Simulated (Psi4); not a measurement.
B2 (SMILES [B][B]), triplet, geometry from GFN2-xTB, with bond 2-1 at 1.3 times its length.

Here is a job for Psi4.
```
memory 2 GB

molecule {
0 3
B    -0.00000000   -0.00000000   -0.70244061
B     0.00000000    0.00000000    1.12390498
}

set {
  basis sto-3g
  reference uks
}

energy('b3lyp')
print_variables()
```

Question: Give the <S^2> at the level Psi4 with B3LYP/STO-3G.

Answer: 2.003

Question: What total energy does B3LYP/STO-3G give?

Answer: -1325.0508 eV

These values belong to the state on which the SCF converged, with one unpaired electron in a σg and one in a πu orbital (³Πu). B2's ground state at its equilibrium bond length is instead ³Σg⁻, with both unpaired electrons in πu orbitals. Which of the two is lower at this stretched bond wasn't tested.
